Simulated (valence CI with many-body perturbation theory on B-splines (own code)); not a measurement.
The numbers below are computed, except where a source is named.
**From CI to CI+MBPT in Mt104+**

Level of theory: relativistic CI+MBPT: three valence electrons over a frozen Dirac-Fock core [He], a basis of 11 s, 11 p, 9 d, 7 f, 5 g, 2 h, 1 i functions for each j, with the one-electron correlation potential Σ1, the two-electron term Σ2, the three-electron term Σ3, Breit, model QED; selected CI, second order for the rest (own B-spline code, finite nucleus).

No measured spectrum was set against this ion. As an estimate, large intervals hold to a few tenths of a per cent, small ones and those within an open d or f shell to about a per cent.

Each rung adds one term. CI alone is the Dirac-Coulomb CI over the frozen core; QED comes last and gives the full result, which names the levels. Energies are above (2s^2 2p1/2) J=1/2 on the same rung, in eV.

Levels are named by their leading jj configuration (3d3/2^4 stands for four electrons in 3d with j = 3/2), which in mixed levels can hold well under half, so a name can repeat and another be missing. Letters in brackets count levels of one name in rising energy.

| Level | CI alone | Σ1 | Σ2 | Σ3 | Breit | QED | Full |
| --- | --- | --- | --- | --- | --- | --- | --- |
| (2s 2p1/2^2) J=1/2 | 495 | -0.9 | -0.6 | -0.1 | +94.6 | -73.9 | 514 |
| (2s^2 2p3/2) J=3/2 | 9946 | +0.9 | -0.1 | -0.1 | -112.1 | -4.6 | 9830 |
| (2s 2p1/2 2p3/2) J=3/2 [a] | 10279 | 0.0 | -0.3 | -0.1 | -33.6 | -77.4 | 10168 |
| (2s 2p1/2 2p3/2) J=5/2 | 10359 | 0.0 | -0.4 | -0.1 | -76.7 | -77.4 | 10204 |
| (2s 2p1/2 2p3/2) J=3/2 [b] | 10478 | 0.0 | -0.5 | -0.2 | -50.3 | -77.5 | 10349 |
| (2s 2p1/2 2p3/2) J=1/2 | 10466 | 0.0 | -0.6 | -0.2 | -33.0 | -77.5 | 10355 |
| (2p1/2^2 2p3/2) J=3/2 | 10968 | -0.9 | -1.2 | -0.2 | +50.6 | -150.1 | 10866 |
| (2s 2p3/2^2) J=5/2 | 20278 | +0.9 | -0.3 | -0.2 | -169.6 | -81.0 | 20028 |
| (2s 2p3/2^2) J=1/2 | 20435 | +0.9 | -0.3 | -0.2 | -129.8 | -81.1 | 20225 |
| (2s 2p3/2^2) J=3/2 | 20458 | +0.9 | -0.6 | -0.2 | -149.7 | -81.1 | 20227 |
| (2p1/2 2p3/2^2) J=3/2 | 20828 | 0.0 | -0.8 | -0.2 | -73.8 | -155.4 | 20597 |
| (2p1/2 2p3/2^2) J=5/2 | 20874 | 0.0 | -0.7 | -0.2 | -108.3 | -155.4 | 20610 |
| (2p1/2 2p3/2^2) J=1/2 | 20942 | 0.0 | -0.7 | -0.2 | -62.7 | -155.5 | 20722 |
| (2s^2 3s) J=1/2 | 28726 | +1.1 | -0.1 | -0.2 | -127.0 | +4.3 | 28604 |
| (2s^2 3p1/2) J=1/2 | 28881 | +0.9 | -0.1 | -0.2 | -104.7 | -19.0 | 28758 |
| (2s 2p1/2 3s) J=1/2 [a] | 29041 | +0.2 | -0.2 | -0.2 | -50.2 | -67.7 | 28922 |
| (2s 2p1/2 3s) J=3/2 | 29098 | +0.2 | -0.4 | -0.2 | -76.5 | -68.0 | 28953 |
| (2s 2p1/2 3s) J=1/2 [b] | 29160 | +0.2 | -0.2 | -0.2 | -63.1 | -67.7 | 29029 |
| (2s 2p1/2 3p1/2) J=1/2 [a] | 29164 | 0.0 | -0.2 | -0.2 | -27.9 | -90.5 | 29045 |
| (2s 2p1/2 3p1/2) J=3/2 | 29224 | 0.0 | -0.3 | -0.2 | -59.3 | -90.3 | 29073 |
| (2s 2p1/2 3p1/2) J=1/2 [b] | 29315 | 0.0 | -0.5 | -0.2 | -35.3 | -90.1 | 29189 |
| (2p1/2^2 3s) J=1/2 | 29620 | -0.7 | -0.9 | -0.2 | +40.4 | -140.5 | 29519 |
| (2p1/2^2 3p1/2) J=1/2 | 29729 | -0.9 | -1.0 | -0.2 | +60.9 | -162.4 | 29625 |
| (2p3/2^3) J=3/2 | 30877 | +0.9 | -0.5 | -0.2 | -182.4 | -159.4 | 30536 |
| (2s^2 3p3/2) J=3/2 | 31818 | +1.1 | -0.1 | -0.2 | -136.9 | -17.5 | 31664 |
| (2s^2 3d3/2) J=3/2 | 31916 | +1.2 | -0.1 | -0.2 | -143.5 | -22.1 | 31751 |
| (2s 2p1/2 3p3/2) J=3/2 [a] | 32127 | +0.2 | -0.2 | -0.2 | -56.7 | -90.1 | 31980 |
| (2s 2p1/2 3p3/2) J=5/2 | 32191 | +0.2 | -0.4 | -0.2 | -87.0 | -89.9 | 32014 |
| (2s 2p1/2 3p3/2) J=3/2 [b] | 32197 | +0.2 | -0.4 | -0.2 | -80.6 | -89.9 | 32026 |
| (2s 2p1/2 3p3/2) J=1/2 | 32199 | +0.2 | -0.4 | -0.2 | -76.7 | -90.1 | 32032 |
| (2s 2p1/2 3d3/2) J=3/2 [a] | 32206 | +0.3 | -0.2 | -0.2 | -57.9 | -94.5 | 32053 |

The middle columns are the shifts that each term adds.

**Question.** How does the ionisation energy move along the ladder, and which term matters most?

**Answer.** CI alone 49520, + Σ1 49522, + Σ2 49522, + Σ3 49521, + Breit 49373, + QED 49351 eV. The largest step is Breit, -148 eV. NIST lists 49400 ± 600 eV (theoretical).

The run behind this took 92 s (wall time) on one thread of Intel Xeon Platinum 8488C (Sapphire Rapids). The host was shared with other jobs.
